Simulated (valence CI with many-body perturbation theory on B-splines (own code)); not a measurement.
**Rg⁹⁷⁺: magnetic and hyperfine properties of the levels**

Calculated by configuration interaction combined with many-body perturbation theory (CI+MBPT): four valence electrons over a frozen Dirac-Fock core [Ne], a basis of 11 s, 11 p, 10 d, 8 f, 5 g, 2 h functions for each j, with the one-electron correlation potential Σ1, the two-electron term Σ2, the three-electron term Σ3, Breit, model QED; selected CI, second order for the rest, scaled by the run's own slope (own B-spline code, finite nucleus).

No measured spectrum was set against this ion. As an estimate, large intervals hold to a few tenths of a per cent, small ones and those within an open d or f shell to about a per cent. Among the levels kept, up to 900 cm⁻¹ of a level comes from second order outside the variational space, and about a tenth of that is noise between levels of different J, which matters for small intervals. The start configuration was taken from a lighter ion of the sequence.

A/g_I is the dipole constant over the nuclear g factor μ/I (μ in nuclear magnetons, uniformly magnetised nucleus), B/Q the quadrupole constant per barn. Both hold the static response of the core; the bare values leave it out. Large factors of s and p1/2 electrons are usually good to 5 to 10 %; those of open d and f shells near neutrality can be off by tens of per cent, and small factors of p3/2, d and f electrons come from cancelling terms and can be off by a factor of two or in sign, in half-filled shells by more. B is blank for J = 1/2, where it vanishes, and for nearly pure S terms. Energies count from the lowest level. Levels with J = 0 are left out.

Levels are named by their leading jj configuration (3d3/2^4 stands for four electrons in 3d with j = 3/2), which in mixed levels can hold well under half, so a name can repeat and another be missing. Letters in brackets count levels of one name in rising energy.

| Level | E (eV) | g | A/g_I (MHz) | A/g_I bare | B/Q (MHz/b) | B/Q bare |
| --- | --- | --- | --- | --- | --- | --- |
| (3s^2 3p1/2 3p3/2) J=1 | 2832.1 | 1.471 | -5670000 | -5580000 | 1060000 | 1050000 |
| (3s^2 3p1/2 3p3/2) J=2 | 2844.8 | 1.130 | 7500000 | 7390000 | 2080000 | 2060000 |
| (3s 3p1/2^2 3p3/2) J=2 | 3160.6 | 1.450 | 1.61e+07 | 1.58e+07 | 2040000 | 2020000 |
| (3s 3p1/2^2 3p3/2) J=1 | 3195.2 | 1.025 | -1.21e+07 | -1.18e+07 | 860000 | 854000 |
| (3s^2 3p1/2 3d3/2) J=2 | 3200.7 | 0.748 | 7450000 | 7360000 | 476000 | 483000 |
| (3s^2 3p1/2 3d3/2) J=1 | 3294.6 | 0.905 | -8760000 | -8590000 | 472000 | 472000 |
| (3s 3p1/2^2 3d3/2) J=1 | 3538.6 | 0.460 | -1.51e+07 | -1.48e+07 | 197000 | 201000 |
| (3s 3p1/2^2 3d3/2) J=2 | 3552.4 | 1.073 | 1.61e+07 | 1.58e+07 | 390000 | 398000 |
| (3s^2 3p1/2 3d5/2) J=2 | 3758.6 | 1.261 | -4240000 | -4170000 | 303000 | 303000 |
| (3s^2 3p1/2 3d5/2) J=3 | 3763.6 | 1.077 | 4690000 | 4630000 | 345000 | 346000 |
| (3s 3p1/2^2 3d5/2) J=3 | 4088.5 | 1.305 | 1.07e+07 | 1.05e+07 | 336000 | 337000 |
| (3s 3p1/2^2 3d5/2) J=2 | 4114.9 | 1.030 | -1.03e+07 | -1.01e+07 | 275000 | 277000 |
| (3s^2 3p3/2^2) J=2 | 5694.9 | 1.298 | 940000 | 929000 | 52500 | 51900 |
| (3s 3p1/2 3p3/2^2) J=2 [a] | 5971.7 | 1.488 | 7840000 | 7710000 | 138000 | 137000 |
| (3s 3p1/2 3p3/2^2) J=3 | 6005.3 | 1.285 | 1.50e+07 | 1.47e+07 | 107000 | 106000 |
| (3s 3p1/2 3p3/2^2) J=2 [b] | 6037.2 | 1.103 | 2840000 | 2810000 | -8910 | -8470 |
| (3s 3p1/2 3p3/2^2) J=1 [a] | 6043.3 | 1.214 | 7280000 | 7170000 | -1300000 | -1290000 |
| (3s 3p1/2 3p3/2^2) J=1 [b] | 6070.5 | 1.297 | 1.56e+07 | 1.54e+07 | 1250000 | 1240000 |
| (3s^2 3p3/2 3d3/2) J=3 | 6100.9 | 1.048 | 1360000 | 1360000 | 2420000 | 2410000 |
| (3s^2 3p3/2 3d3/2) J=1 | 6123.3 | 1.122 | 1650000 | 1640000 | -1120000 | -1110000 |
| (3s^2 3p3/2 3d3/2) J=2 | 6126.1 | 1.033 | -743000 | -709000 | -85600 | -84800 |
| (3s 3p1/2 3p3/2 3d3/2) J=2 [a] | 6322.6 | 1.062 | 3040000 | 3000000 | -133000 | -132000 |
| (3s 3p1/2 3p3/2 3d3/2) J=1 [a] | 6333.9 | 1.065 | 4790000 | 4730000 | -959000 | -954000 |
| (3s 3p1/2 3p3/2 3d3/2) J=3 [a] | 6343.6 | 1.085 | 9320000 | 9180000 | 950000 | 946000 |
| (3s 3p1/2 3p3/2 3d3/2) J=4 | 6372.9 | 1.105 | 1.18e+07 | 1.16e+07 | 2380000 | 2370000 |
| (3s 3p1/2 3p3/2 3d3/2) J=2 [b] | 6376.6 | 1.248 | 8830000 | 8690000 | -111000 | -113000 |
| (3s 3p1/2 3p3/2 3d3/2) J=2 [c] | 6393.5 | 0.895 | 8380000 | 8270000 | -760000 | -750000 |
| (3s 3p1/2 3p3/2 3d3/2) J=3 [b] | 6411.8 | 1.044 | 6230000 | 6150000 | 1420000 | 1410000 |
| (3s 3p1/2 3p3/2 3d3/2) J=1 [b] | 6421.9 | 1.061 | 2.30e+07 | 2.26e+07 | 586000 | 584000 |
| (3s 3p1/2 3p3/2 3d3/2) J=3 [c] | 6424.6 | 1.090 | 5050000 | 4980000 | 2060000 | 2050000 |
| (3s 3p1/2 3p3/2 3d3/2) J=1 [c] | 6426.9 | 1.289 | 2.35e+07 | 2.31e+07 | 593000 | 589000 |
| (3s 3p1/2 3p3/2 3d3/2) J=2 [d] | 6436.7 | 1.208 | 1640000 | 1620000 | 1240000 | 1220000 |
| (3s 3p1/2 3p3/2 3d3/2) J=2 [e] | 6470.5 | 0.985 | -1330000 | -1290000 | 139000 | 142000 |
| (3s 3p1/2 3p3/2 3d3/2) J=1 [d] | 6479.1 | 0.995 | -4120000 | -4030000 | -813000 | -808000 |

Cost: the calculation behind this needed 2.9 min (wall time) on one thread of Intel Xeon Platinum 8259CL (Skylake/Cascade Lake). The host was shared with other jobs, which can slow a run.
